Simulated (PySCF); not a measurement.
**Shieldings and the share of exact exchange**

Molecule: SMILES O=C=C[C@@H](Cl)[GeH3], C3H5ClGeO.

Molfile (atoms numbered from 1):
```
C3H5ClGeO
     RDKit          3D

 11 10  0  0  0  0  0  0  0  0999 V2000
   -2.8645    0.5829   -0.7383 O   0  0  0  0  0  0  0  0  0  0  0  0
   -2.0618   -0.2517   -0.6907 C   0  0  0  0  0  0  0  0  0  0  0  0
   -1.1181   -1.1760   -0.6389 C   0  0  0  0  0  0  0  0  0  0  0  0
   -0.2386   -1.3383    0.5489 C   0  0  1  0  0  0  0  0  0  0  0  0
   -0.6993   -2.7929    1.5486 Cl  0  0  0  0  0  0  0  0  0  0  0  0
    1.6579   -1.5644    0.0390 Ge  0  0  0  0  0  4  0  0  0  0  0  0
   -1.0580   -1.8655   -1.4861 H   0  0  0  0  0  0  0  0  0  0  0  0
   -0.3308   -0.4777    1.2257 H   0  0  0  0  0  0  0  0  0  0  0  0
    1.7299   -2.7531   -0.9328 H   0  0  0  0  0  0  0  0  0  0  0  0
    2.1354   -0.2786   -0.6636 H   0  0  0  0  0  0  0  0  0  0  0  0
    2.5004   -1.8357    1.2937 H   0  0  0  0  0  0  0  0  0  0  0  0
  1  2  2  0
  2  3  2  0
  3  4  1  0
  4  5  1  0
  4  6  1  0
  3  7  1  0
  4  8  1  1
  6  9  1  0
  6 10  1  0
  6 11  1  0
M  END
```

GIAO shieldings (ppm, equivalent atoms averaged) in PySCF 2.14.0 with density-fitted response routines on the PBE0-D3(BJ)/def2-SVP geometry, basis pcSseg-1, gas phase, non-relativistic:

```csv
functional,exact exchange (%),σ(C4),σ(Cl5),σ(Ge6)
BLYP,0,121.2,660.9,1429.0
BP86,0,127.3,673.9,1442.9
PBE,0,128.1,675.9,1449.1
PBE0,25,137.8,722.8,1505.5
mPW1PW91,25,136.8,722.0,1498.4
BHandHLYP,50,140.0,749.9,1542.3
HF,100,155.0,824.5,1649.0
```

(1) Fit each shielding as a line in the percentage of exact exchange.

(2) What does the line predict for B3LYP (20 %), and what does the run give?

Answers

(1) σ(C4) = 126.9 + 0.29 x (rms 2.9 ppm); σ(Cl5) = 674.6 + 1.54 x (rms 7.4 ppm); σ(Ge6) = 1443.1 + 2.07 x (rms 7.4 ppm). The functionals also differ in their semilocal parts, which the line can't hold; Hartree–Fock has no correlation at all.

(2) σ(C4): 132.7 predicted, 129.7 computed; σ(Cl5): 705.4 predicted, 700.0 computed; σ(Ge6): 1484.5 predicted, 1474.9 computed ppm.

Run times: 8 timed runs behind this (inputs of 11 atoms) needed 17 to 38 s of wall time each (median 27 s), on one thread of Arm Neoverse N1. For example: HF/pcSseg-1 NMR shielding, 17 s; B3LYP/pcSseg-1 NMR shielding, 25 s; mPW1PW91/pcSseg-1 NMR shielding, 27 s; PBE0/pcSseg-1 NMR shielding, 27 s; PBE/pcSseg-1 NMR shielding, 36 s; BLYP/pcSseg-1 NMR shielding, 38 s. This isn't a like-for-like benchmark. The hosts were shared, so the times are rough.
